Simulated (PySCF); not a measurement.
Al(H)(Me)2(NH3) (C2H10AlN), SMILES N.[CH3][AlH][CH3] (of its parts, which are bonded in the computed structure), neutral, multiplicity 1.

Geometry: B3LYP-D3(BJ)/def2-SVP. The structure was generated by enumeration; whether it is a known compound was not checked.

Two levels are set side by side: PBE/def2-TZVP (PySCF) and B3LYP/def2-TZVP (PySCF). Same geometry, gas phase. Differences are taken from unrounded values.

```json
[
 {"quantity": "orbital gap (eV)", "PBE": "4.67"},
 {"quantity": "highest occupied level (eV)", "PBE": "-5.64"},
 {"quantity": "lowest empty level (eV)", "PBE": "-0.97"},
 {"quantity": "dipole moment (D)", "PBE": "5.01"},
 {"quantity": "mean polarisability (bohr³)", "PBE": "67.2"}
]
```

Problem. These are the PBE values. What does B3LYP give? (The exact figures need the calculation; the answer reports its results.)

Solution. 
```
quantity                     B3LYP  PBE minus B3LYP
---------------------------  -----  ---------------
orbital gap (eV)              6.18            -1.50
highest occupied level (eV)  -6.69             1.05
lowest empty level (eV)      -0.51            -0.45
dipole moment (D)             5.08            -0.06
mean polarisability (bohr³)   64.7              2.5
```

PBE's occupied levels lie high since its potential decays too fast outside the molecule; exact exchange lowers them and widens the gap. PBE's more diffuse valence density responds more strongly to a field. Differences between two approximate levels are no errors against the true value.

Rough cost on one machine, each run with all the roots and properties that it gave: B3LYP against PBE within a factor of 2.
